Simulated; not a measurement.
A geometry optimisation was started from the structure below. PH5, start shape: square pyramidal.

```xyz
6

P      0.0000     0.0000    -0.0393
H      0.0000     0.0000     1.3601
H      1.3688     0.0000    -0.3302
H      0.0000     1.3688    -0.3302
H     -1.3688     0.0000    -0.3302
H      0.0000    -1.3688    -0.3302
```
Charge 0, spin multiplicity 1.

Calculation: PBE/def2-TZVP, restricted.

After 5 energy evaluations the energy has fallen by 5.66 kcal/mol and the intended bonds are there, in a shape that is square pyramidal. The end point (C4v): first-order saddle, 201i cm⁻¹. The lowest imaginary mode moves mainly H4, H3, H6, H5. The symmetry of the start probably held the run here.
Pushed off the saddle, the structure relaxes by a further 1.04 kcal/mol and now the bonds are those of the previous point, in a shape that is trigonal bipyramidal (now against before: sorted bond angles differing by up to 41°). The end point (D3h): minimum.

Final geometry:
```xyz
6

P      0.0000     0.0000    -0.0001
H      0.0000     0.0000     1.4404
H      1.2476     0.0000    -0.7201
H      0.0000     1.4920     0.0000
H     -1.2476     0.0000    -0.7201
H      0.0000    -1.4920     0.0000
```

Bonds are judged by distance (1.2 times the sum of covalent radii, 1.32 for bridging hydrogen, 1.5 where pieces are held stiffly; atoms across a flat four-ring of two O, N, S or halogen bridges, and doubly bridged s-block atoms, are not joined).

The first relaxation and Hessian took very roughly 6 core-seconds.
